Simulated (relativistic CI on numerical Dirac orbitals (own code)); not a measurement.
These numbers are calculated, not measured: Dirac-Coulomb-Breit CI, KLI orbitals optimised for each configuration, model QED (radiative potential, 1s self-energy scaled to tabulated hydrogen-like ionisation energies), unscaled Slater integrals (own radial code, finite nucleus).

The strongest absorption lines from the ground level of an ion, among the configurations computed and to levels below about 729 eV (vacuum wavelength in Å, gf): 17.263 (2.3), 17.956 (2.6), 29.378 (0.27), 29.752 (5.7), 31.233 (2.5), 33.517 (1.2), 34.619 (0.49), 35.306 (0.63).

Task: Which ion is it?
A. Cf58+
B. Cf60+
C. Cf62+
D. Ra50+

Result: B. Cf60+ has 38 electrons and the ground level 4s2 4p6 4d2 3F_2; the strongest line goes to 4s2 4p6 4d 4f 3G°_3. The pattern of lines fixes the number of electrons, and along that sequence the line energies rise steadily with the charge (about as its square where n changes within one kind of shell, about linearly where n is kept but much faster in heavy ions where fine structure, which grows about as Z⁴, sets the gap, and irregularly where shells cross), which fixes Z. Configurations outside the model, such as inner-shell arrays, can give stronger lines. At this charge energies of transitions that change n are usually good to better than 1 %, and those within a shell (Δn = 0) to a few per cent.

LS names give the leading component of a level, which can be under half, so a name can repeat, a term be missing and a line seem to break the LS rules.

Timing: the run behind this took 1.2 s on one thread of Intel Xeon 6975P-C (Granite Rapids). The host was shared with other jobs, which can slow a run.
